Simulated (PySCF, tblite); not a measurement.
Isomers of C4H4O2Si, one GFN2-xTB conformer each. Single-point energies are computed at PBE0/pcSseg-1 (PySCF, gas phase, no added dispersion term), electronic only.

```csv
SMILES,GFN2-xTB relative energy (kJ/mol)
O=CC1=C[SiH2]C1=O,256.4
C#CC#C[SiH](O)O,74.3
C#C[Si](O)(O)C#C,146.9
C#C[SiH]1OC=CO1,0.0
O=c1cc([SiH3])c1=O,213.8
C#C[SiH2]C(=O)C=O,346.6
```

Conformers: `[O:1]=[CH:2][C:3]1=[CH:4][SiH2:5][C:6]1=[O:7]` with O1–C2–C3–C4 0°; `[CH:1]#[C:2][C:3]#[C:4][SiH:5]([OH:6])[OH:7]` with C4–Si5–O6–H -92°, C4–Si5–O7–H -55°; `[CH:1]#[C:2][Si:3]([OH:4])([OH:5])[C:6]#[CH:7]` with C2–Si3–O4–H 59°, C2–Si3–O5–H 111°; `[CH:1]#[C:2][SiH2:3][C:4](=[O:5])[CH:6]=[O:7]` with C2–Si3–C4–O5 125°, Si3–C4–C6–O7 -73°.

What does PBE0/pcSseg-1 give for the same structures?

```tsv
SMILES	PBE0/pcSseg-1 E (Eh)	PBE0/pcSseg-1 (kJ/mol)	GFN2-xTB (kJ/mol)	point group
C#C[SiH]1OC=CO1	-594.23524	0.0	0.0	Cs
C#C[Si](O)(O)C#C	-594.23383	3.7	146.9	near Cs
C#CC#C[SiH](O)O	-594.22846	17.8	74.3	–
O=c1cc([SiH3])c1=O	-594.19652	101.7	213.8	Cs
O=CC1=C[SiH2]C1=O	-594.19394	108.4	256.4	Cs
C#C[SiH2]C(=O)C=O	-594.14398	239.6	346.6	C1
```

Both levels put the same isomer lowest; measured from each level's own lowest isomer, the values differ by up to 148.0 kJ/mol (O=CC1=C[SiH2]C1=O: 256.4 against 108.4). As drawn, the lowest has an Si–O bond and a C=C bond outside aromatic rings, which the highest lacks; the highest has a C=O bond, which the lowest lacks. Neighbours about 10 kJ/mol apart or less (C#C[SiH]1OC=CO1 and C#C[Si](O)(O)C#C; O=c1cc([SiH3])c1=O and O=CC1=C[SiH2]C1=O) can change places with a better method, another conformer or zero-point energy.

Which frontier levels, dipoles and rotational constants go with these structures?

| SMILES | HOMO (eV, PBE0/pcSseg-1) | LUMO (eV) | dipole (D) | A, B, C (MHz) |
| --- | --- | --- | --- | --- |
| C#C[SiH]1OC=CO1 | -6.26 | -0.77 | 0.77 | 5336, 1636, 1499 |
| C#C[Si](O)(O)C#C | -8.19 | -0.59 | 1.74 | 2522, 1798, 1400 |
| C#CC#C[SiH](O)O | -7.70 | -1.33 | 1.99 | 6822, 845.8, 784.3 |
| O=c1cc([SiH3])c1=O | -7.36 | -2.61 | 4.78 | 4684, 1430, 1110 |
| O=CC1=C[SiH2]C1=O | -7.02 | -2.86 | 3.19 | 4025, 1626, 1174 |
| C#C[SiH2]C(=O)C=O | -6.99 | -2.28 | 2.74 | 2945, 1561, 1241 |

What happens when harmonic zero-point energies from GFN2-xTB frequencies are added?

```json
{"SMILES": "C#C[SiH]1OC=CO1", "ZPE (kJ/mol)": "177.1", "electronic (kJ/mol)": "0.0", "with ZPE (kJ/mol)": "3.6"}
{"SMILES": "C#C[Si](O)(O)C#C", "ZPE (kJ/mol)": "169.8", "electronic (kJ/mol)": "3.7", "with ZPE (kJ/mol)": "0.0"}
{"SMILES": "C#CC#C[SiH](O)O", "ZPE (kJ/mol)": "166.6", "electronic (kJ/mol)": "17.8", "with ZPE (kJ/mol)": "10.9"}
{"SMILES": "O=c1cc([SiH3])c1=O", "ZPE (kJ/mol)": "162.5", "electronic (kJ/mol)": "101.7", "with ZPE (kJ/mol)": "90.6"}
{"SMILES": "O=CC1=C[SiH2]C1=O", "ZPE (kJ/mol)": "167.5", "electronic (kJ/mol)": "108.4", "with ZPE (kJ/mol)": "102.4"}
{"SMILES": "C#C[SiH2]C(=O)C=O", "ZPE (kJ/mol)": "158.8", "electronic (kJ/mol)": "239.6", "with ZPE (kJ/mol)": "224.9"}
```

The zero-point energies span 18.3 kJ/mol. C#C[Si](O)(O)C#C becomes the lowest.

Wall time of the runs with 11 atoms in the input: PBE0/pcSseg-1 NMR shielding in PySCF (6 runs), 14 to 34 s each. They ran on one thread of various AMD EPYC and Arm Neoverse processors. Each time covers all that its run computed. The hosts were shared with other jobs.
